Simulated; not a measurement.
`BN(C)[SiH2]C` + NH₃ → `BN(C)[SiH2]N` + CH₄  (ligand exchange at the Si–C bond)

Isolated molecules relaxed with PBE0-D4/def2-TZVP; ΔE leaves out vibrations. CBS: MP2 limit from def2 TZ/QZ plus the TZ coupled-cluster correction, frozen cores. This one scheme is used for every species. DFT in def2-TZVPP. B3LYP here is the variant with VWN-RPA as its local correlation; programs differ in this. One conformer a species, not always the lowest.

Q: Is it downhill or uphill in electronic energy at CCSD(T)/CBS, and by how much? (Estimate.)

A: The calculation gave: Downhill: ΔE = -0.61 eV.

Q: What do these levels give: PBE0-D4, B3LYP-D4, ωB97M-V, PBE, B3LYP, HF/def2-TZVPP, MP2/def2-TZVPP, HF/def2-QZVPP, SCS-MP2/def2-QZVPP, HF/CBS(def2), MP2/CBS(def2), CCSD/CBS(def2)? (Estimate.)

A: the program gave: PBE0-D4 -0.59, B3LYP-D4 -0.65, ωB97M-V -0.63, PBE -0.59, B3LYP -0.66, HF/def2-TZVPP -0.72, MP2/def2-TZVPP -0.64, HF/def2-QZVPP -0.71, SCS-MP2/def2-QZVPP -0.64, HF/CBS(def2) -0.71, MP2/CBS(def2) -0.63, CCSD/CBS(def2) -0.62 eV.

Largest T1 diagnostic among the species: 0.012.

In def2-TZVPP, CCSD(T) changes the Hartree–Fock value by +0.09 eV (the triples alone add +0.01 eV) and MP2 changes it by +0.08 eV.

Wall times of runs on species here (4 to 15 atoms): B97M-V/def2-TZVPP single point (3 runs), 1 to 11 s each; CCSD(T)/def2-TZVPP single point (4 runs), 0.55 s to 13 min each. They ran on 2 to 4 threads of AMD EPYC 7R13 or Arm Neoverse V2 (where recorded). Some hosts were shared with other jobs. The program was a development build.
